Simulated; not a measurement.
Values are calculated unless marked as measured or tabulated.
All-electron atom: Sg in [Rn] 5f14 6d4 7s2.

Code: a radial shooting solver on a logarithmic mesh with Libxc functionals. Model: scalar-relativistic Kohn-Sham, exchange-only B88, spin-polarised, spherical densities, finite nucleus; open shells are filled with parallel spins first (spin-orbit coupling, left out, can overturn this in heavy ions); Fermi nuclear charge, rms radius 5.97 fm (estimated from 0.836 A^(1/3) + 0.57 fm).

Energy parts (eV):
part                   energy
total             -1100703.04
kinetic            1394640.22
electron-nucleus  -2877999.58
Hartree             399248.94
exchange            -16592.62

Orbitals (lengths in bohr, moments of r in powers of bohr; r(max) is where P^2 peaks):
orbital  occ.  eigenvalue (eV)       <r^4>    r(max)
1s up       1        -165711.4   8.797e-08  0.006076
1s down     1        -165711.4   8.797e-08  0.006076
2s up       1        -32846.14  0.00001112   0.03813
2s down     1        -32846.07  0.00001112   0.03813
2p up       3        -25603.83  0.00001216   0.03432
2p down     3        -25603.76  0.00001216   0.03432
3s up       1        -8657.355   0.0003926    0.1094
3s down     1        -8657.340   0.0003926    0.1094
3p up       3        -6707.180   0.0005379    0.1161
3p down     3        -6707.164   0.0005379    0.1161
3d up       5        -5378.931   0.0004270   0.09576
3d down     5        -5378.890   0.0004270   0.09576
4s up       1        -2386.765    0.007440    0.2424
4s down     1        -2386.711    0.007440    0.2424
4p up       3        -1753.990     0.01138    0.2667
4p down     3        -1753.942     0.01138    0.2667
4d up       5        -1247.873     0.01388    0.2692
4d down     5        -1247.814     0.01387    0.2692
4f up       7        -756.4128     0.01323    0.2282
4f down     7        -756.3596     0.01323    0.2282
5s up       1        -577.5145      0.1137    0.4874
5s down     1        -577.3831      0.1137    0.4874
5p up       3        -370.6204      0.2006    0.5515
5p down     3        -370.5112      0.2005    0.5516
5d up       5        -191.8293      0.3666    0.6103
5d down     5        -191.7192      0.3653    0.6104
5f up       7         -28.4725       1.517    0.7036
5f down     7         -28.0587       1.424    0.7030
6s up       1         -89.6010       2.458    0.9989
6s down     1         -88.7785       2.390    0.9965
6p up       3         -39.8565       6.896     1.222
6p down     3         -38.1287       6.567     1.214
6d up       4          -3.7546       90.50     1.758
6d down     0          -1.2837       222.8     1.734
7s up       1          -6.9310       157.3     2.517
7s down     1          -4.6766       237.8     2.594

The highest occupied level is 6d up at -3.755 eV. Summed over all electrons, <r^2> = 87.11 bohr^2, which gives a Langevin (diamagnetic) susceptibility term of -69 x 10^-6 cm^3/mol.

The run behind this took 0.38 s (wall time) on one thread (processor not recorded).
